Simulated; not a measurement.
A set of 12 reactions (ligand exchange), with CCSD(T)/CBS values in kJ/mol:

```csv
reaction,ΔE
`[NH2][AlH][SiH2]O` + CH₃SH → `CS[SiH2][AlH][NH2]` + H₂O,10.8
`C[O][Al]([CH3])[OH]` + HBr → `C[O][Al]([OH])[Br]` + CH₄,-165.0
`[NH2][Al]([OH])[SiH3]` + H–F → `[NH2][Al]([OH])[F]` + SiH₄,-173.1
`[Li][OH]` + H₂S → `[Li][SH]` + H₂O,-26.7
`F[Si](F)(F)S` + HCl → `F[Si](F)(S)Cl` + H–F,51.2
`BN[SiH]1CN1` + `C=C=N` → `BN=C=C` + `N[SiH]1CN1`,14.3
`[Li][O][Si](C)(C)C` + HCl → `C[Si](C)(C)Cl` + `[Li][OH]`,22.0
`[SiH3]C[Se][SiH3]` + `C[SiH2]O` → `C[SiH2]O[SiH3]` + `[SiH3]C[SeH]`,-46.8
`[Br][Ga]([Br])[Br]` + H–F → `[F][Ga]([Br])[Br]` + HBr,51.8
`C[SiH](O)F` + `BO` → `BO[SiH](C)F` + H₂O,3.3
`[AlH2][Se][SiH3]` + `[OH][Ga]([OH])[SH]` → `[OH][Ga]([SH])[O][SiH3]` + `[AlH2][SeH]`,-34.2
`C[SiH2][GeH2][CH3]` + `[OH][GeH3]` → `C[SiH2][O][GeH3]` + `[CH3][GeH3]`,-95.9
```

Computed with an electronic-structure code on PBE0-D4/def2-TZVP structures; ΔE is electronic, products minus reactants. CCSD(T)/CBS is the MP2 limit (def2-TZVPP, def2-QZVPP) plus CCSD(T) − MP2 in def2-TZVPP, frozen cores. This one scheme is used for every species. Functionals use def2-TZVPP. B3LYP here is the variant with VWN-RPA as its local correlation; programs differ in this. For Br, Ga, Ge, Li, Se outer-core shells are correlated without core-valence functions, which leaves a few kJ/mol of doubt a bond. Scalar relativity is left out up to krypton. One conformer a species, not always the lowest.

Give the mean, mean absolute and largest difference (level minus CCSD(T)/CBS, kJ/mol) for: PBE-D4, r2SCAN-D4, PBE0-D4, ωB97X-V, B2PLYP, r2SCAN, PBE0, B3LYP, MP2/def2-TZVPP, SCS-MP2/def2-TZVPP, CCSD(T)/def2-TZVPP, MP2/def2-QZVPP, SCS-MP2/def2-QZVPP, CCSD/CBS(def2). (Estimate.)

The program gave:
```
             level  mean  mean absolute  largest
            PBE-D4   4.4           11.9     22.7
         r2SCAN-D4  -0.6            3.5    -10.1
           PBE0-D4   2.4            7.4     17.0
           ωB97X-V   0.0            3.8    -11.8
            B2PLYP  -1.0            6.7     12.0
            r2SCAN  -0.5            4.0    -10.9
              PBE0   2.5            6.5     13.9
             B3LYP  -0.4            8.5     17.1
    MP2/def2-TZVPP  -1.1            2.2     -8.6
SCS-MP2/def2-TZVPP  -1.7            6.4    -13.3
CCSD(T)/def2-TZVPP   0.8            3.7      7.6
    MP2/def2-QZVPP  -1.8            3.2     -9.0
SCS-MP2/def2-QZVPP  -2.5            5.0    -13.8
    CCSD/CBS(def2)  -0.8            2.2      4.9
```

The largest T1 diagnostic in the set is 0.017, for `BN=C=C` (customary mark 0.02).

CCSD(T)/CBS is a level of theory with its own doubt, and the functionals carry their triple-zeta basis error, so these figures describe this set and don't rank the functionals.

Wall-clock times of runs on species here (2 to 15 atoms): PBE-D4/def2-TZVPP single point (41 runs), 0.2 to 8 s each on 2 to 4 threads, plus one NVIDIA H100 GPU for 2 of the runs; wB97X-V/def2-TZVPP single point (41 runs), 0.4 to 16 s each on 2 to 4 threads, plus one NVIDIA H100 GPU for 2 of the runs; MP2/def2-QZVPP single point (25 runs), 6.5 to 48 s each on 2 to 4 threads, plus one NVIDIA H100 GPU for 2 of the runs; PBE0-D4/def2-TZVP vibrational analysis (36 runs), 0.8 s to 6.1 min each on 2 to 4 threads, plus one NVIDIA H100 GPU for one of the runs. They ran on various AMD EPYC, Arm Neoverse and Intel Xeon processors (where recorded). Some hosts and some GPUs were shared with other jobs. The program was a development build.
